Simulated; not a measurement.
Consider the formal exchange of groups at a Ga–O bond: `[OH][Ga]([SiH3])[SH]` + CH₄ → `[CH3][Ga]([SiH3])[SH]` + H₂O.

Calculated with an electronic-structure code (gas phase, PBE0-D4/def2-TZVP geometries, no zero-point term in ΔE). CCSD(T)/CBS adds triple-zeta CCSD(T) − MP2 to the extrapolated MP2 energy (def2 sets, frozen cores). This one scheme is used for every species. Functionals use def2-TZVPP. For Ga outer-core shells are correlated without core-valence functions, which leaves a few kJ/mol of doubt a bond. Scalar relativity is left out up to krypton. One conformer a species, not always the lowest.

Question: Is it downhill or uphill in electronic energy at CCSD(T)/CBS, and by how much? (Estimate.)

Answer: Computed: Uphill: ΔE = +71.7 kJ/mol.

Question: What do these levels give: r2SCAN-D4, PBE0-D4, ωB97X-V, PBE0, MP2/def2-QZVPP, CCSD/CBS(def2)? (Estimate.)

Answer: the program gave: r2SCAN-D4 80.6, PBE0-D4 70.5, ωB97X-V 79.4, PBE0 72.8, MP2/def2-QZVPP 73.8, CCSD/CBS(def2) 72.0 kJ/mol.

Largest T1 diagnostic among the species: 0.014.

In def2-TZVPP, CCSD(T) changes the Hartree–Fock value by −13.1 kJ/mol (the triples alone add −0.4 kJ/mol) and MP2 changes it by −12.8 kJ/mol. The D4 term adds −3.9 kJ/mol with B3LYP and −2.3 kJ/mol with PBE0; it sums over pairs of atoms, weighted by their polarisabilities, and B3LYP, whose exchange is more repulsive, gets the larger term.

B3LYP here is the variant with VWN-RPA as its local correlation; programs differ in this.

Wall-clock times of runs on species here (3 to 11 atoms): PBE0-D4/def2-TZVP vibrational analysis (3 runs), 0.8 s to 2.2 min each; CCSD(T)/def2-TZVPP single point (4 runs), 0.3 s to 2.3 min each. They ran on 2 to 4 threads of Arm Neoverse V1 or Arm Neoverse V2 (where recorded). Some hosts were shared, so the times are rough. The program was a development build.
